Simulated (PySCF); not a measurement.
**AtBr, PBE0: how much the basis matters**

PySCF, UKS reference; singlet, unpaired electrons none; De to At + Br without counterpoise correction.

```csv
basis,relativity,functions,Re (Å),ωe (cm⁻¹),De (eV),μ (D)
cc-pVDZ-PP,scalar-relativistic core potentials,46,2.588,240,1.93,-1.52
def2-SVP,scalar-relativistic core potentials,58,2.593,241,1.98,-1.55
cc-pVTZ-PP,scalar-relativistic core potentials,78,2.558,249,2.09,-1.27
x2c-TZVPPall,spin-free X2C,131,2.552,249,2.14,-1.31
```

How does each smaller set differ from the one with most functions, x2c-TZVPPall?

cc-pVDZ-PP: +3.6 pm, -3.6 % in ωe, -0.21 eV in De; def2-SVP: +4.1 pm, -3.2 % in ωe, -0.16 eV in De; cc-pVTZ-PP: +0.6 pm, +0.0 % in ωe, -0.05 eV in De. All at PBE0; the set with most functions is neither the basis-set limit nor always the best. The rows treat relativity differently, so the differences are not basis effects alone.

A positive dipole means At(−)Br(+). These are scalar-relativistic numbers at best; spin–orbit coupling would shift them, the dissociation energy most.
